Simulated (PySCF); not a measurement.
Compound: ZrF4(tmeda), C₆H₁₆F₄N₂Zr (singlet state).
SMILES: `C[N]1(C)CC[N](C)(C)->[Zr]<-1([F])([F])([F])[F]`

The closed-shell ground state was solved at several levels (PySCF, density fitting, gas phase). Isolated species at its PBE0-D3(BJ)/def2-SVP geometry, gas phase. Atoms past krypton carry effective core potentials; spin–orbit coupling is left out.

```csv
level,basis functions,HOMO (eV),LUMO (eV),gap (eV),dipole (D)
KT2/pcSseg-1 (def2-TZVP on Zr),324,-6.96,-1.32,5.64,6.61
CAM-B3LYP/def2-SVPD,414,-9.65,0.87,10.52,6.88
```

What might PBE0/pcSseg-1 (def2-TZVP on Zr) (324 basis functions) give for the same quantities?

HOMO -8.26 eV, LUMO -0.19 eV, gap 8.07 eV, dipole 6.92 D.

Over all these levels, which gives the widest orbital gap and which the narrowest?

CAM-B3LYP/def2-SVPD (range-separated hybrid) has the widest, 10.52 eV, and KT2/pcSseg-1 (def2-TZVP on Zr) (GGA) the narrowest, 5.64 eV. Functional and basis both differ between the two, so the spread mixes both effects.

How far do the dipole and the HOMO energy spread over the levels?

The dipole runs from 6.61 to 6.92 D (mean 6.80 D) and the HOMO from -9.65 to -6.96 eV.

Wall-clock times with 29 atoms in the input: PBE0/pcSseg-1 Zr:def2-TZVP NMR shielding, 2.3 min; KT2/pcSseg-1 Zr:def2-TZVP NMR shielding, 2.4 min; TDDFT CAM-B3LYP/def2-SVPD, 5 min. They ran on 2 threads of Intel Xeon Platinum 8259CL. Each time covers all that its run computed. The hosts were shared, so the times are rough.
